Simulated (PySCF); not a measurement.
Isomers C₄H₅FO₃Si:

A. SMILES O=C/C=C(/F)[SiH2]OC=O
B. SMILES O=CC1=C(O[SiH2]O)[C@@H]1F
C. SMILES O=CO[C@@H]1C=C(F)[SiH2]O1
D. `O=C1OCOC=C1[SiH2]F`
E. `InChI=1S/C4H5FO3Si/c5-3-1-2-8-4(3)9(6)7/h1-2,6-7,9H`

Spectrum 1. ¹H NMR (400 MHz, computed): δ 7.36 (m, 1H), 5.93 (s, 2H), 5.46 (m, 2H). ¹³C{¹H} NMR (computed): δ 172.5 (CH), 166.1 (C), 107.8 (C), 93.4 (CH2).

Spectrum 2. ¹H NMR (400 MHz, computed): δ 9.70 (m, 1H), 7.93 (s, 1H), 6.80 (m, 1H), 5.26 (m, 2H). ¹³C{¹H} NMR (computed): δ 204.6 (C), 200.8 (CH), 163.6 (CH), 127.8 (CH).

Spectrum 3. ¹H NMR (400 MHz, computed): δ 10.46 (br s, 1H), 9.49 (m, 1H), 5.43 (m, 1H), 5.35 (d, 1H), 5.11 (d, 1H). ¹³C{¹H} NMR (computed): δ 186.4 (CH), 166.2 (C), 94.6 (C), 70.7 (CH).

Spectrum 4. ¹H NMR (400 MHz, computed): δ 8.21 (s, 1H), 7.57 (m, 1H), 6.29 (m, 1H), 5.42 (m, 1H), 5.19 (m, 1H). ¹³C{¹H} NMR (computed): δ 182.0 (C), 164.2 (CH), 131.0 (CH), 94.9 (CH).

Spectrum 5. ¹H NMR (400 MHz, computed): δ 7.47 (m, 1H), 6.50 (m, 1H), 5.13 (s, 1H), 2.28 (br s, 2H). ¹³C{¹H} NMR (computed): δ 174.1 (C), 150.7 (CH), 145.3 (C), 107.8 (CH).

Level of theory: σ from GIAO-PBE0/pcSseg-1, geometry: GFN2-xTB, in PySCF (no solvent model, single conformer, equivalent nuclei averaged, non-relativistic Hamiltonian).

Scale: ¹H (σ = 31.72 ppm), ¹³C (σ = 186.93 ppm) vs TMS (reference shieldings calculated alike). Splittings of carbon signals by F and P are missing where no couplings were computed. Where no couplings were computed, multiplicities follow the n + 1 count of equivalent neighbours, and m marks all less simple cases (inequivalent or close neighbours, rings, F or P nearby). Shifts are as computed. Against solution values, carbons near 30 ppm lie about +3 ppm off and those near 130 ppm about +5 ppm (rms about the fit 2.1 ppm; single classes can miss by 10 ppm). Of 1328 compounds with measured shifts, 309 miss one by over three times the rms of a fit or turn the order of signals round; such compounds aren't used in these exercises. Signals without a measured value on file couldn't be tested in this way; 1H shifts scatter by 0.2 ppm about their fit, and single ones miss by 0.5 ppm. OH and NH positions are gas-phase values without hydrogen bonding to other molecules.

Q: Match each spectrum to its structure.

A: 1–D, 2–A, 3–B, 4–C, 5–E.

- Spectrum 1 (D): 4 ¹³C signals; δC 172.5 is an alkene carbon bearing oxygen; δC 166.1 is an ester carbonyl carbon.
- Spectrum 2 (A): 4 ¹³C signals; δC 204.6 is a β carbon of a C=C–C=O unit; δC 200.8 is an aldehyde carbonyl carbon.
- Spectrum 3 (B): 4 ¹³C signals; δC 186.4 is an aldehyde carbonyl carbon; δC 166.2 is an alkene carbon bearing oxygen.
- Spectrum 4 (C): 4 ¹³C signals; δC 164.2 is an ester carbonyl carbon; δC 131.0 is an alkene CH.
- Spectrum 5 (E): 4 ¹³C signals; δC 174.1 is an aromatic carbon bearing fluorine; δH 7.47 is the hydrogen on an aromatic CH next to the ring oxygen.

Timing: 5 timed runs behind this (PBE0/pcSseg-1 NMR shielding; inputs of 14 atoms) needed 26 to 53 s of wall time each (median 48 s), on one thread of Arm Neoverse N1 or Arm Neoverse V1. The hosts were shared with other jobs.
